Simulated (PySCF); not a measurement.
Al(H)(OH)2(OH2) (AlH₅O₃), SMILES O.[OH][AlH][OH] (of its parts, which are bonded in the computed structure), neutral, multiplicity 1.

Geometry optimised at B3LYP-D3(BJ)/def2-SVP. One conformer was computed; it need not be the lowest.

Level of theory: PySCF with PBE/def2-TZVP.

Symmetry labels are those of the subgroup Cs that the program uses (full group Cs).

Computed valence orbital energies around the gap with their symmetry:
```json
[
 {"orbital": "HOMO−7", "symmetry": "A'", "energy (eV)": "-11.60"},
 {"orbital": "HOMO−6", "symmetry": "A\"", "energy (eV)": "-11.12"},
 {"orbital": "HOMO−5", "symmetry": "A'", "energy (eV)": "-9.50"},
 {"orbital": "HOMO−4", "symmetry": "A'", "energy (eV)": "-8.37"},
 {"orbital": "HOMO−3", "symmetry": "A\"", "energy (eV)": "-7.32"},
 {"orbital": "HOMO−2", "symmetry": "A'", "energy (eV)": "-7.24"},
 {"orbital": "HOMO−1", "symmetry": "A\"", "energy (eV)": "-6.54"},
 {"orbital": "HOMO", "symmetry": "A'", "energy (eV)": "-6.44"},
 {"orbital": "LUMO", "symmetry": "A'", "energy (eV)": "-0.62"},
 {"orbital": "LUMO+1", "symmetry": "A'", "energy (eV)": "0.05"},
 {"orbital": "LUMO+2", "symmetry": "A\"", "energy (eV)": "0.55"},
 {"orbital": "LUMO+3", "symmetry": "A'", "energy (eV)": "1.59"}
]
```
